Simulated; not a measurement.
Reactions of CH₆OSSi₂, SMILES `O=C[SiH]([SiH3])S`.

Computed with an electronic-structure code on PBE0-D4/def2-TZVP structures; ΔE is electronic, products minus reactants. CCSD(T)/CBS adds triple-zeta CCSD(T) − MP2 to the extrapolated MP2 energy (def2 sets, frozen cores). This one scheme is used for every species. def2 core potentials past Kr. For As, Br, Te outer-core shells are correlated without core-valence functions, which leaves a few kJ/mol of doubt a bond. Scalar relativity is left out up to krypton. One conformer a species, not always the lowest.

Q: Order these by ΔE at CCSD(T)/CBS, lowest first. (Best estimate.)
A. `O=C[SiH]([SiH3])S` + HCl → `O=C[SiH]([SiH3])Cl` + H₂S
B. `O=C[SiH]([SiH3])S` + arsine → `[SiH3][SiH](S)[AsH2]` + `C=O`
C. `O=C[SiH]([SiH3])S` + H₂Te → `O=C[TeH]` + `[SiH3][SiH2]S`
D. `O=C[SiH]([SiH3])S` + H₂ → `O=C[SiH2][SiH3]` + H₂S
E. `O=C[SiH]([SiH3])S` + fluoromethane → `FC[SiH]([SiH3])S` + `C=O`
F. `O=C[SiH]([SiH3])S` + HBr → `[SiH3][SiH](S)Br` + `C=O`
G. `O=C[SiH]([SiH3])S` → `O[SiH]1CS[SiH2]1`
H. `O=C[SiH]([SiH3])S` + `OC(O)Br` → `OC([SiH3])Br` + `O=C[SiH](O)S`

A: G (-43.6 kcal/mol), H (-33.0 kcal/mol), F (-26.4 kcal/mol), B (-12.1 kcal/mol), A (-7.7 kcal/mol), C (-2.2 kcal/mol), E (+2.3 kcal/mol), D (+10.6 kcal/mol).

Largest T1 diagnostic: 0.016, for `O=C[TeH]`.

Wall times of runs on species here (2 to 12 atoms): PBE0-D4/def2-TZVP relaxation (20 runs), 0.15 to 75 s each; PBE0-D4/def2-TZVP vibrational analysis (16 runs), 0.15 s to 3.3 min each. They ran on 2 to 4 threads of various AMD EPYC, Arm Neoverse and Intel Xeon processors (where recorded). Some hosts were shared, and the program was a development build.
